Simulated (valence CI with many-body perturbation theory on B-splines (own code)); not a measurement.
Fr⁴⁷⁺: E2, M1 decay

Level of theory: valence CI with perturbative core correlation (CI+MBPT): four valence electrons over a frozen Dirac-Fock core [Kr], a basis of 9 s, 9 p, 10 d, 8 f, 5 g, 3 h, 1 i functions for each j, with the one-electron correlation potential Σ1, the two-electron term Σ2, the three-electron term Σ3, Breit, model QED; selected CI, second order for the rest (own B-spline code, finite nucleus).

The last digits are not significant, and no measured levels were compared; by estimate large intervals hold to a few tenths of a per cent, small ones and those within an open d or f shell to about a per cent. The list stops below the first excitations out of the core. Only levels of the ground parity were solved; by the run's estimate the other parity begins above the list, which can be wrong where configurations are misplaced.

Lines 1 to 50 of 101 in falling wavelength, among levels below 166.76 eV, chosen from the decays that carry over 1 % of a level's rate. Wavelengths and rates use the calculated energies. Electric multipoles are in the length gauge, E1 and E2 with the static RPA response of the core. Weak lines are less certain than strong ones. Lines between different terms over intervals too small for the method are left out, as are lines whose strength nearly cancels. The highest levels of a list are the least certain. Branching is blank where the lifetime is uncertain.

Levels are named by their leading jj configuration (3d3/2^4 stands for four electrons in 3d with j = 3/2), which in mixed levels can hold well under half, so a name can repeat and another be missing. Letters in brackets count levels of one name in rising energy.

| λ vac (nm) | Upper | Lower | Type | A (s⁻¹) | Branch % |
| --- | --- | --- | --- | --- | --- |
| 818.8 | (4d3/2^3 4d5/2) J=3 | (4d3/2^3 4d5/2) J=2 | M1 | 1.90e+01 |  |
| 692.4 | (4d3/2^2 4d5/2^2) J=6 | (4d3/2^2 4d5/2^2) J=5 | M1 | 2.03e+01 | 12.4 |
| 435.7 | (4d3/2^3 4d5/2) J=3 | (4d3/2^3 4d5/2) J=4 | M1 | 9.03e+01 |  |
| 163.3 | (4d3/2^3 4d5/2) J=2 | (4d3/2^3 4d5/2) J=1 | M1 | 2.90e+03 | 79.7 |
| 146.8 | (4d3/2^2 4d5/2^2) J=2 [d] | (4d3/2^2 4d5/2^2) J=2 [c] | M1 | 2.50e+03 | 5.0 |
| 85.24 | (4d3/2^2 4d5/2^2) J=2 [d] | (4d3/2^2 4d5/2^2) J=2 [b] | M1 | 1.46e+03 | 2.9 |
| 76.61 | (4d3/2^2 4d5/2^2) J=4 [c] | (4d3/2^2 4d5/2^2) J=4 [a] | M1 | 3.23e+03 | 1.4 |
| 71.65 | (4d3/2^2 4d5/2^2) J=2 [d] | (4d3/2^2 4d5/2^2) J=1 | M1 | 6.70e+02 | 1.3 |
| 57.24 | (4d3/2^2 4d5/2^2) J=2 [d] | (4d3/2^2 4d5/2^2) J=3 [a] | M1 | 2.75e+03 | 5.5 |
| 48.84 | (4d3/2^2 4d5/2^2) J=0 [b] | (4d3/2^2 4d5/2^2) J=1 | M1 | 4.30e+04 | 17.2 |
| 45.03 | (4d3/2 4d5/2^3) J=3 [a] | (4d3/2^2 4d5/2^2) J=4 [c] | M1 | 2.22e+04 | 1.3 |
| 43.83 | (4d3/2 4d5/2^3) J=1 [b] | (4d3/2^2 4d5/2^2) J=0 [b] | M1 | 8.16e+04 | 6.9 |
| 43.46 | (4d3/2 4d5/2^3) J=2 [a] | (4d3/2^2 4d5/2^2) J=2 [d] | M1 | 1.84e+04 | 1.4 |
| 41.97 | (4d3/2 4d5/2^3) J=3 [b] | (4d3/2^2 4d5/2^2) J=2 [d] | M1 | 2.89e+04 | 2.9 |
| 41.49 | (4d3/2 4d5/2^3) J=3 [a] | (4d3/2^2 4d5/2^2) J=2 [c] | M1 | 1.84e+04 | 1.1 |
| 36.40 | (4d3/2^2 4d5/2^2) J=2 [a] | (4d3/2^3 4d5/2) J=3 | M1 | 1.92e+04 | 1.5 |
| 34.85 | (4d3/2^2 4d5/2^2) J=2 [a] | (4d3/2^3 4d5/2) J=2 | M1 | 2.02e+05 | 16.2 |
| 34.79 | (4d3/2 4d5/2^3) J=3 [b] | (4d3/2^2 4d5/2^2) J=4 [c] | M1 | 1.08e+04 | 1.1 |
| 34.62 | (4d3/2^2 4d5/2^2) J=4 [a] | (4d3/2^3 4d5/2) J=3 | M1 | 7.83e+04 | 10.5 |
| 34.46 | (4d3/2 4d5/2^3) J=3 [a] | (4d3/2^2 4d5/2^2) J=2 [b] | M1 | 2.63e+04 | 1.5 |
| 34.09 | (4d3/2 4d5/2^3) J=1 [b] | (4d3/2^2 4d5/2^2) J=2 [d] | M1 | 2.22e+05 | 18.6 |
| 34.03 | (4d3/2^2 4d5/2^2) J=3 [a] | (4d3/2^3 4d5/2) J=3 | M1 | 4.28e+05 | 58.2 |
| 33.90 | (4d3/2 4d5/2^3) J=3 [c] | (4d3/2^2 4d5/2^2) J=2 [d] | M1 | 7.63e+04 | 8.9 |
| 33.86 | (4d3/2 4d5/2^3) J=3 [a] | (4d3/2^2 4d5/2^2) J=4 [b] | M1 | 6.42e+04 | 3.8 |
| 33.69 | (4d3/2 4d5/2^3) J=4 [a] | (4d3/2^2 4d5/2^2) J=3 [b] | M1 | 1.65e+04 | 1.1 |
| 33.54 | (4d3/2 4d5/2^3) J=2 [a] | (4d3/2^2 4d5/2^2) J=2 [c] | M1 | 5.13e+04 | 3.9 |
| 32.68 | (4d3/2^2 4d5/2^2) J=3 [a] | (4d3/2^3 4d5/2) J=2 | M1 | 3.04e+05 | 41.3 |
| 32.64 | (4d3/2 4d5/2^3) J=3 [b] | (4d3/2^2 4d5/2^2) J=2 [c] | M1 | 1.85e+04 | 1.9 |
| 32.28 | (4d3/2 4d5/2^3) J=1 [a] | (4d3/2^2 4d5/2^2) J=2 [b] | M1 | 6.48e+04 | 3.1 |
| 32.16 | (4d3/2 4d5/2^3) J=2 [b] | (4d3/2^2 4d5/2^2) J=2 [d] | M1 | 3.96e+04 | 4.7 |
| 32.07 | (4d3/2^2 4d5/2^2) J=4 [a] | (4d3/2^3 4d5/2) J=4 | M1 | 6.66e+05 | 89.5 |
| 31.96 | (4d3/2^3 4d5/2) J=1 | (4d3/2^4) J=0 | M1 | 7.36e+05 | 100.0 |
| 30.96 | (4d3/2 4d5/2^3) J=5 | (4d3/2^2 4d5/2^2) J=4 [b] | M1 | 3.13e+05 | 36.8 |
| 30.68 | (4d3/2 4d5/2^3) J=4 [a] | (4d3/2^2 4d5/2^2) J=5 | M1 | 6.86e+04 | 4.5 |
| 30.11 | (4d3/2 4d5/2^3) J=1 [a] | (4d3/2^2 4d5/2^2) J=1 | M1 | 3.99e+05 | 19.1 |
| 29.89 | (4d3/2^2 4d5/2^2) J=5 | (4d3/2^3 4d5/2) J=4 | M1 | 3.65e+05 | 99.9 |
| 29.34 | (4d3/2^2 4d5/2^2) J=3 [b] | (4d3/2^3 4d5/2) J=3 | M1 | 1.03e+05 | 21.5 |
| 29.31 | (4d3/2^2 4d5/2^2) J=1 | (4d3/2^3 4d5/2) J=2 | M1 | 6.91e+05 | 99.1 |
| 29.15 | (4d3/2 4d5/2^3) J=5 | (4d3/2^2 4d5/2^2) J=6 | M1 | 1.64e+05 | 19.2 |
| 29.09 | (4d3/2 4d5/2^3) J=4 [a] | (4d3/2^2 4d5/2^2) J=3 [a] | M1 | 3.55e+05 | 23.2 |
| 29.06 | (4d3/2 4d5/2^3) J=3 [c] | (4d3/2^2 4d5/2^2) J=4 [c] | M1 | 3.96e+05 | 46.5 |
| 28.90 | (4d3/2^2 4d5/2^2) J=4 [b] | (4d3/2^3 4d5/2) J=3 | M1 | 1.45e+05 |  |
| 28.80 | (4d3/2 4d5/2^3) J=6 | (4d3/2^2 4d5/2^2) J=6 | M1 | 3.25e+05 | 45.8 |
| 28.78 | (4d3/2 4d5/2^3) J=2 [a] | (4d3/2^2 4d5/2^2) J=2 [b] | M1 | 3.49e+05 | 26.3 |
| 28.77 | (4d3/2 4d5/2^3) J=3 [a] | (4d3/2^2 4d5/2^2) J=3 [a] | M1 | 5.87e+05 | 34.4 |
| 28.73 | (4d3/2^2 4d5/2^2) J=0 [a] | (4d3/2^3 4d5/2) J=1 | M1 | 1.71e+06 | 100.0 |
| 28.72 | (4d3/2^2 4d5/2^2) J=2 [a] | (4d3/2^3 4d5/2) J=1 | M1 | 1.03e+06 | 82.3 |
| 28.71 | (4d3/2 4d5/2^3) J=4 [b] | (4d3/2^2 4d5/2^2) J=4 [c] | M1 | 2.50e+05 | 27.0 |
| 28.67 | (4d3/2 4d5/2^3) J=4 [a] | (4d3/2^2 4d5/2^2) J=4 [a] | M1 | 1.07e+06 | 70.1 |
| 28.65 | (4d3/2^2 4d5/2^2) J=6 | (4d3/2^3 4d5/2) J=4 | E2 | 1.44e+02 | 87.6 |

The run behind this needed 2.2 min on one thread of Arm Neoverse V1. The host was shared with other jobs, which can slow a run.
